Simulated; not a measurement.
Caution: the test for a lower spin-unrestricted solution did not finish.  The multiplicity was assumed; other spin states weren't computed. def2 core potentials replace the inner electrons of I, W. The geometry has Oh symmetry (within 0.05 Å) and had no frequency check at the DFT level, so a distortion to lower symmetry isn't ruled out.

B3LYP has the VWN-RPA correlation part, as in Gaussian. 

Cartesian coordinates (Å):
```xyz
20

W      1.9141    -0.0033    -0.0001
W      0.0033     1.9141     0.0000
W      0.0001     0.0000     1.9141
W     -1.9141     0.0034     0.0001
W     -0.0033    -1.9141     0.0000
W     -0.0001    -0.0001    -1.9141
I      2.0205     2.0134     2.0168
I      2.0203     2.0134    -2.0170
I      2.0136    -2.0204     2.0168
I      2.0133    -2.0204    -2.0170
I     -2.0133     2.0204     2.0170
I     -2.0135     2.0204    -2.0169
I     -2.0203    -2.0134     2.0170
I     -2.0205    -2.0134    -2.0168
I      4.7797    -0.0085    -0.0002
I      0.0084     4.7797    -0.0001
I      0.0001     0.0003     4.7797
I     -4.7797     0.0080     0.0003
I     -0.0082    -4.7798     0.0000
I     -0.0004     0.0002    -4.7797
```
Charge -2, spin multiplicity 1.

Q: Predict the HOMO and total energy from B3LYP-D3(BJ)/def2-SVPD // PBE-D3(BJ)/def2-SVP.

A: 
| Property | Value |
|---|---|
| HOMO | -1.11 eV |
| total energy | -124442.70 eV |
